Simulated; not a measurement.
Ionisation ladder of uranium, from U44+ to U65+. Each ion is in the ground configuration listed by NIST, and IE = E(next ion) - E(this ion). All-electron calculation, scalar-relativistic Kohn-Sham, PBE, spin-polarised, spherical densities, finite nucleus; open shells are filled with parallel spins first (spin-orbit coupling, left out, can overturn this in heavy ions); Fermi nuclear charge, rms radius 5.8571 fm. Program: a radial shooting solver on a logarithmic mesh with Libxc functionals.

species      configuration  E (hartree)  IE, Delta-SCF (eV)  -e(HOMO) (eV)     HOMO  <r> HOMO (bohr)  IE, NIST (eV)       kind  error (eV)
U44+         [Kr] 4d10 4f2  -26748.6643              2135.4         2098.9    4f up            0.300           2140     theory        -4.6
U45+         [Kr] 4d10 4f1  -26670.1889              2210.5         2173.6    4f up            0.297           2220     theory        -9.5
U46+             [Kr] 4d10  -26588.9534              2602.9         2569.9       4d            0.318           2578     theory       +24.9
U47+              [Kr] 4d9  -26493.2973              2673.3         2640.1  4d down            0.317           2646     theory       +27.3
U48+              [Kr] 4d8  -26395.0549              2744.0         2710.6  4d down            0.315           2718     theory       +26.0
U49+              [Kr] 4d7  -26294.2131              2815.1         2781.5  4d down            0.313           2794     theory       +21.1
U50+              [Kr] 4d6  -26190.7614              2886.3         2852.7  4d down            0.311           2867     theory       +19.3
U51+              [Kr] 4d5  -26084.6925              2976.7         2942.1    4d up            0.309           2938     theory       +38.7
U52+              [Kr] 4d4  -25975.3005              3050.3         3015.5    4d up            0.308           3073     theory       -22.7
U53+              [Kr] 4d3  -25863.2048              3124.2         3089.2    4d up            0.306           3147     theory       -22.8
U54+              [Kr] 4d2  -25748.3927              3198.4         3163.3    4d up            0.304           3228     theory       -29.6
U55+              [Kr] 4d1  -25630.8540              3272.8         3237.6    4d up            0.303           3301     theory       -28.2
U56+                  [Kr]  -25510.5818              3687.2         3653.4       4p            0.304           3602     theory       +85.2
U57+     [Ar] 3d10 4s2 4p5  -25375.0810              3760.0         3726.5  4p down            0.303           3675     theory       +85.0
U58+     [Ar] 3d10 4s2 4p4  -25236.9051              3831.9         3798.9  4p down            0.302           3753     theory       +78.9
U59+     [Ar] 3d10 4s2 4p3  -25096.0843              3925.1         3890.5    4p up            0.301           3827     theory       +98.1
U60+     [Ar] 3d10 4s2 4p2  -24951.8410              3999.2         3965.0    4p up            0.299           4214     theory      -214.8
U61+     [Ar] 3d10 4s2 4p1  -24804.8719              4072.5         4038.7    4p up            0.298           4299     theory      -226.5
U62+         [Ar] 3d10 4s2  -24655.2093              4536.1         4500.5       4s            0.285           4513     theory       +23.1
U63+         [Ar] 3d10 4s1  -24488.5094              4620.9         4585.0    4s up            0.284           4598  semi-emp.       +22.9
U64+             [Ar] 3d10  -24318.6934              7474.0         7394.6       3d            0.134           7393     theory       +81.0
U65+              [Ar] 3d9  -24044.0282              7643.2         7563.3  3d down            0.133           7550     theory       +93.2

Reference values: NIST Atomic Spectra Database (exp. = measured, semi-emp. = semi-empirical, theory = theoretical value adopted there). The ionisation energy per charge of the ion left behind rises most, in proportion, at U64+ ([Ar] 3d10), from 72.202 to 114.98 eV. Open shells are spherical and high-spin; term and fine-structure splittings are not resolved. Spin-orbit splitting is averaged out at the scalar-relativistic level.

Cost: 23 timed runs behind this took 0.14 to 0.22 s of wall time each (median 0.19 s), on one thread (processor not recorded).
